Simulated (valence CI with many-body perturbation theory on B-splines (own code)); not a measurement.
The numbers below are computed, except where a source is named.
## Sensitivity of CI+MBPT for Fl⁴³⁺

Method: valence CI with perturbative core correlation (CI+MBPT): three valence electrons over a frozen Dirac-Fock core [Xe] 4f14, a basis of 6 s, 6 p, 5 d, 5 f, 1 g functions for each j, with the one-electron correlation potential Σ1 (screened to all orders), the two-electron term Σ2, the three-electron term Σ3, Breit, model QED; selected single and double excitations, second order for the rest, scaled by the run's own slope (own B-spline code, finite nucleus).

No measured spectrum was set against this ion. As an estimate, large intervals hold to a few tenths of a per cent, small ones and those within an open d or f shell to about a per cent. The list stops below the first excitations out of the core. Only levels of the ground parity were solved; by the run's estimate the other parity begins above the list, which can be wrong where configurations are misplaced. The start configuration was taken from a lighter ion of the sequence.

The reference run has the lowest level (5d3/2^3) J=3/2 and an ionisation energy of 1663.28 eV. Its largest variational space holds 2259 state functions.

Levels are named by their leading jj configuration (3d3/2^4 stands for four electrons in 3d with j = 3/2), which in mixed levels can hold well under half, so a name can repeat and another be missing. Letters in brackets count levels of one name in rising energy.

Changed runs:
A. highest l in the core sums 6 → 3
B. scale of Σ1 1 → 1.1; highest l with Σ1, explicit Σ2 and valence Breit (higher l get mean screening factors) 3 → 0
C. highest l with Σ1, explicit Σ2 and valence Breit (higher l get mean screening factors) 3 → 0
D. start configuration 5d3 → 5s3 (bad on purpose)

Excitation energies of the reference run in cm⁻¹, and shifts in cm⁻¹:

| Level | Reference | A | B | C |
| --- | --- | --- | --- | --- |
| (5d3/2^2 5d5/2) J=5/2 [a] | 342476 | -250 | -2511 | -2511 |
| (5d3/2^2 5d5/2) J=3/2 | 356328 | -87 | -2230 | -2230 |
| (5d3/2^2 5d5/2) J=1/2 | 371695 | -37 | -1993 | -1993 |
| (5d3/2^2 5d5/2) J=9/2 | 371811 | +331 | +165 | +165 |
| (5d3/2^2 5d5/2) J=7/2 | 372576 | +159 | -712 | -712 |
| (5d3/2^2 5d5/2) J=5/2 [b] | 436464 | +578 | -462 | -462 |
| (5d3/2 5d5/2^2) J=7/2 [a] | 709020 | -552 | -5047 | -5047 |
| (5d3/2 5d5/2^2) J=9/2 | 724427 | -267 | -3647 | -3647 |
| (5d3/2 5d5/2^2) J=3/2 [a] | 734292 | -501 | -5872 | -5872 |
| (5d3/2 5d5/2^2) J=1/2 | 742487 | -499 | -5563 | -5563 |
| (5d3/2 5d5/2^2) J=5/2 [a] | 742953 | -146 | -4129 | -4129 |
| (5d3/2 5d5/2^2) J=11/2 | 750216 | +245 | -1595 | -1595 |
| Ionisation energy (eV) | 1663.28 | +0.28 | +1.37 | +1.37 |

Run D: It gave no result: a shell was given more electrons than it holds. The program said: "a valence shell holds more than 4l+2 electrons".

Timing: 3 of the runs behind this took 16 to 32 s of wall time each, on one thread of AMD EPYC 9R45 (Zen 5). The hosts were shared, so the times are rough.
